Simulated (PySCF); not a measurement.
Mean harmonic wavenumber (cm⁻¹) of eight silicon and germanium compounds: PBE-D3(BJ) beside ωB97X-D3(BJ), computed with PySCF for isolated molecules in the bases named; differences from unrounded values. The eight are the first of their class met in an unordered collection, after screening for sound electronic states; none was chosen by its value. Each level has its own optimised geometry.

```json
[
 {"molecule": "FH5SSi2, SMILES F[SiH2]S[SiH3]", "basis": "def2-SVP", "ωB97X-D3(BJ)": "1020", "PBE-D3(BJ)": "964", "difference": "-55"},
 {"molecule": "FGeH₅SSi, SMILES F[SiH2][S][GeH3]", "basis": "def2-SVP", "ωB97X-D3(BJ)": "989", "PBE-D3(BJ)": "932", "difference": "-57"},
 {"molecule": "C₃H₉ClOSi, SMILES OCCC[SiH2]Cl", "basis": "def2-SVP", "ωB97X-D3(BJ)": "1346", "PBE-D3(BJ)": "1289", "difference": "-57"},
 {"molecule": "C2H7NSi2, SMILES [SiH3][C@@H]1[SiH2]C=N1", "basis": "def2-SVP", "ωB97X-D3(BJ)": "1179", "PBE-D3(BJ)": "1117", "difference": "-61"},
 {"molecule": "C3H8OSi, SMILES [SiH2](OC)C=C", "basis": "def2-SVP", "ωB97X-D3(BJ)": "1370", "PBE-D3(BJ)": "1311", "difference": "-59"},
 {"molecule": "C3H6OSi, SMILES C=CC(=O)[SiH3]", "basis": "def2-SVP", "ωB97X-D3(BJ)": "1259", "PBE-D3(BJ)": "1201", "difference": "-58"},
 {"molecule": "1,3-disilinane (C4H12Si2), SMILES [SiH2]1CCC[SiH2]C1", "basis": "def2-SVP", "ωB97X-D3(BJ)": "1344", "PBE-D3(BJ)": "1289", "difference": "-55"},
 {"molecule": "Si(H)(F)2(OEt) (C₂H₆F₂OSi), SMILES F[SiH](F)OCC", "basis": "def2-SVP", "ωB97X-D3(BJ)": "1273", "PBE-D3(BJ)": "1222", "difference": "-51"}
]
```

PBE-D3(BJ) lies below ωB97X-D3(BJ) in 8 and above it in 0 of the eight; the mean signed difference is -57 and the largest -61 cm⁻¹.
